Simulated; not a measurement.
Reactions of CH₄AlFO (`C[O][AlH][F]`).

Program: an electronic-structure code. Geometries: PBE0-D4/def2-TZVP. ΔE: electronic, gas phase. CBS: MP2 limit from def2 TZ/QZ plus the TZ coupled-cluster correction, frozen cores. This one scheme is used for every species. Elements past krypton have def2 core potentials. For Sn outer-core shells are correlated without core-valence functions, which leaves a few kJ/mol of doubt a bond. One conformer a species, not always the lowest. Close contacts that the SMILES don't draw, and that count in the energies: Cl···Al 2.55 Å in `C[O][AlH][CH2]Cl`.

Q: Order these by ΔE at CCSD(T)/CBS, lowest first. (An estimate is asked.)
A. `C[O][AlH][F]` + `NCN[SiH2]N` → `N[SiH2][NH][AlH][F]` + `COCN`
B. `C[O][AlH][F]` + `FC[SiH2]F` → `C[O][AlH][CH2]F` + `F[SiH2]F`
C. `C[O][AlH][F]` + `[SiH3]OB(Cl)Cl` → `C[O][Al]([F])[O][SiH3]` + `ClBCl`
D. `C[O][AlH][F]` + `CCl` → `C[O][AlH][CH2]Cl` + H–F
E. `C[O][AlH][F]` + `CO[SiH2]N` → `C[O][AlH][O]C` + `N[SiH2]F`
F. `C[O][AlH][F]` + `C=CO[SiH2]F` → `C=C[O][AlH][F]` + `CO[SiH2]F`
G. `C[O][AlH][F]` + `OBNCS` → `C[O][Al]([F])[SH]` + `CNBO`
H. `C[O][AlH][F]` + `B[C](=C)[SnH3]` → `B[C](=C)[AlH][F]` + `C[O][SnH3]`

A: G (-37.8 kcal/mol), C (-5.0 kcal/mol), F (-0.9 kcal/mol), E (+2.6 kcal/mol), A (+4.8 kcal/mol), B (+10.2 kcal/mol), H (+24.7 kcal/mol), D (+45.1 kcal/mol).

Largest T1 diagnostic: 0.013, for `C[O][SnH3]`.

Wall-clock times of runs on species here (2 to 14 atoms): PBE0-D4/def2-TZVP relaxation (25 runs), 0.76 to 78 s each on 2 to 4 threads, plus one NVIDIA H100 GPU for 3 of the runs; PBE0-D4/def2-TZVP vibrational analysis (14 runs), 1.2 s to 2.5 min each on 2 to 4 threads. They ran on various AMD EPYC, Arm Neoverse and Intel Xeon processors (where recorded). Some hosts and some GPUs were shared with other jobs. The program was a development build.
